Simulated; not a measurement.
Consider the ligand exchange at a B–C bond: `FBC(F)Cl` + `N[CH2][SnH3]` → `FBN[CH2][SnH3]` + `FCCl`.

Computed with an electronic-structure code on PBE0-D4/def2-TZVP structures; ΔE is electronic, products minus reactants. CBS: MP2 limit from def2 TZ/QZ plus the TZ coupled-cluster correction, frozen cores. This one scheme is used for every species. Functionals use def2-TZVPP. B3LYP here is the variant with VWN-RPA as its local correlation; programs differ in this. def2 core potentials past Kr. For Sn outer-core shells are correlated without core-valence functions, which leaves a few kJ/mol of doubt a bond. One conformer a species, not always the lowest.

`FBC(F)Cl`:

```xyz
7

F    -0.730   -0.760    1.625
B     0.145   -0.635    0.650
C    -0.223    0.296   -0.570
F     0.371   -0.041   -1.741
Cl    0.512    1.811    0.072
H     1.200   -1.189    0.715
H    -1.275    0.518   -0.752
```

`N[CH2][SnH3]`:

Z-matrix (Å, degrees):
```
C
Sn 1 2.157
N 1 1.455 2 109.3
H 1 1.099 2 109.2 3 127.2
H 1 1.093 2 106.3 3 -117.6
H 2 1.706 1 110.5 3 70.9
H 2 1.712 1 108.1 3 -48.5
H 2 1.712 1 110.9 3 -167.7
H 3 1.013 1 111.2 2 -175.6
H 3 1.012 1 111.2 2 65.2
```

`FBN[CH2][SnH3]`:

Cartesian coordinates in Å:
```
F -1.865 1.665 0.979
B -0.636 1.995 0.562
N 0.063 1.119 -0.262
C -0.391 -0.171 -0.730
Sn 0.708 -1.813 0.167
H -0.162 3.038 0.906
H 0.992 1.380 -0.549
H -0.314 -0.245 -1.818
H -1.443 -0.290 -0.470
H 0.279 -3.307 -0.545
H 2.375 -1.522 -0.084
H 0.393 -1.850 1.844
```

`FCCl`:

Cartesian coordinates in Å:
```
F 0.679 1.151 0.237
C 0.107 -0.063 0.054
Cl -1.484 0.110 -0.693
H -0.030 -0.545 1.021
H 0.728 -0.654 -0.619
```

Is it downhill or uphill in electronic energy at CCSD(T)/CBS, and by how much? (An estimate is asked.)

Computed: Downhill: ΔE = -146.5 kJ/mol.

What do these levels give: PBE-D4, r2SCAN0-D4, CAM-B3LYP-D4, PBE, B3LYP, r2SCANh, CAM-B3LYP, MP2/def2-SVP, CCSD(T)/def2-SVP, HF/def2-TZVPP, MP2/def2-TZVPP, MP2/def2-QZVPP? (Estimate.)

The calculation gave: PBE-D4 -142.8, r2SCAN0-D4 -148.2, CAM-B3LYP-D4 -151.2, PBE -142.3, B3LYP -148.0, r2SCANh -146.5, CAM-B3LYP -150.5, MP2/def2-SVP -155.8, CCSD(T)/def2-SVP -152.4, HF/def2-TZVPP -150.1, MP2/def2-TZVPP -149.0, MP2/def2-QZVPP -149.5 kJ/mol.

Largest T1 diagnostic among the species: 0.013.

At CCSD(T), def2-SVP lies −5.8 kJ/mol from the extrapolated value and def2-TZVPP +0.6 kJ/mol. From BLYP to BHLYP (50 % exact exchange), in def2-TZVPP and without D4, ΔE moves by −6.1 kJ/mol. Leaving LDA and LC-ωPBE aside and taking each functional with its dispersion term where it has one, the values, not all of them listed here, spread over 11.2 kJ/mol, from BHLYP-D4 to revPBE-D4. LDA lies −7.6 kJ/mol from PBE without D4.

Wall-clock times of runs on species here (5 to 12 atoms): revPBE-D4/def2-TZVPP single point (4 runs), 0.55 to 2.5 s each on 2 to 4 threads; PBE0-D4/def2-TZVPP single point (4 runs), 0.6 to 6.5 s each on 2 to 4 threads; CAM-B3LYP-D4/def2-TZVPP single point (4 runs), 0.7 to 4.3 s each on 2 to 4 threads; r2SCAN0-D4/def2-TZVPP single point (4 runs), 1.2 to 6 s each on 2 to 4 threads; CCSD(T)/def2-QZVPP single point, 20 s on 4 threads; PBE0-D4/def2-TZVP vibrational analysis (4 runs), 9.5 s to 3.5 min each on 2 to 4 threads. They ran on various Arm Neoverse processors (where recorded). Some hosts were shared, so the times are rough. The program was a development build.
